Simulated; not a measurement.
Reactions of `BO[SiH2][GeH3]`.

Isolated molecules relaxed with PBE0-D4/def2-TZVP; ΔE leaves out vibrations. CCSD(T)/CBS adds triple-zeta CCSD(T) − MP2 to the extrapolated MP2 energy (def2 sets, frozen cores). This one scheme is used for every species. Elements past krypton have def2 core potentials. For Ge, Te outer-core shells are correlated without core-valence functions, which leaves a few kJ/mol of doubt a bond. Scalar relativity is left out up to krypton. Each species was taken in one conformer, which may not be the lowest.

Task: Order these by ΔE at CCSD(T)/CBS, lowest first. (Estimate.)
A. `BO[SiH2][GeH3]` + `[SiH3][SiH3]` → `[SiH3][SiH2][SiH2][GeH3]` + `BO`
B. `BO[SiH2][GeH3]` + `N=C(F)S` → `B/N=C(/F)S` + `O[SiH2][GeH3]`
C. `BO[SiH2][GeH3]` + `CC(Cl)CF` → `FC[CH](Cl)[GeH3]` + `BO[SiH2]C`
D. `BO[SiH2][GeH3]` + `[NH2][Al]([Cl])[Cl]` → `N[SiH2][GeH3]` + `B[O][Al]([Cl])[Cl]`
E. `BO[SiH2][GeH3]` + `OC[TeH]` → `OC[Te][GeH3]` + `BO[SiH3]`
F. `BO[SiH2][GeH3]` + `[CH3][AlH][S][SiH3]` → `BO[SiH2]S[SiH3]` + `[CH3][AlH][GeH3]`

Result: E (-12.4 kcal/mol), C (-0.6 kcal/mol), D (+1.5 kcal/mol), B (+7.1 kcal/mol), F (+9.9 kcal/mol), A (+14.4 kcal/mol).

Largest T1 diagnostic: 0.015, for `B/N=C(/F)S`.

Wall times of runs on species here: PBE0-D4/def2-TZVP vibrational analysis (14 runs), 13 s to 3.9 min each. They ran on 2 to 8 threads of various AMD EPYC and Arm Neoverse processors (where recorded). Some shared hosts; development build.
